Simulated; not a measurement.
`C=C[Si](F)(F)Cl` from Hartree–Fock to CCSD(T)

```csv
atom,x (Å),y (Å),z (Å)
C1,1.333,-0.235,0.795
C2,0.678,0.052,-0.327
Si3,-1.143,0.207,-0.373
F4,-1.738,-0.018,1.075
F5,-1.593,1.647,-0.842
Cl6,-2.004,-1.126,-1.633
H7,2.414,-0.331,0.818
H8,0.815,-0.387,1.737
H9,1.238,0.190,-1.249
```

The species carries charge 0 and has multiplicity 1. The geometry is a stationary point of PBE0-D4/def2-TZVP. It is one conformer, not always the lowest. Frozen core, restricted reference. CBS rows extrapolate triple and quadruple zeta; past MP2 they add the triple-zeta difference.

```json
{"basis": "def2-SVP", "HF (Eh)": "?", "MP2 corr.": "?", "CCSD corr.": "-0.89018", "(T)": "-0.02113", "CCSD(T) total": "?"}
{"basis": "def2-TZVPP", "HF (Eh)": "?", "MP2 corr.": "-1.11422", "CCSD corr.": "-1.15031", "(T)": "-0.04299", "CCSD(T) total": "?"}
{"basis": "def2-QZVPP", "HF (Eh)": "-1025.16509", "MP2 corr.": "?", "CCSD corr.": "–", "(T)": "–", "CCSD(T) total": "–"}
{"basis": "CBS(def2)", "HF (Eh)": "-1025.16995", "MP2 corr.": "-1.28639", "CCSD corr.": "-1.32247", "(T)": "as TZ", "CCSD(T) total": "-1026.53541"}
```

Fill in the withheld values. (An estimate is asked.)

The program gave: def2-SVP HF (Eh): -1024.50849; def2-SVP MP2 corr.: -0.84945; def2-SVP CCSD(T) total: -1025.41980; def2-TZVPP HF (Eh): -1025.12979; def2-TZVPP CCSD(T) total: -1026.32309; def2-QZVPP MP2 corr.: -1.21312.

Wall-clock times of runs on this molecule (9 atoms): PBE0-D4/def2-SVP single point, 1.1 s; PBE0-D4/def2-TZVPP single point, 3.3 s; PBE0-D4/def2-QZVPP single point, 9 s; MP2/def2-QZVPP single point, 20 s; PBE0-D4/def2-TZVP vibrational analysis, 2.5 min; CCSD(T)/def2-TZVPP single point, 3 min. They ran on 4 threads (processor not recorded). The program was a development build.
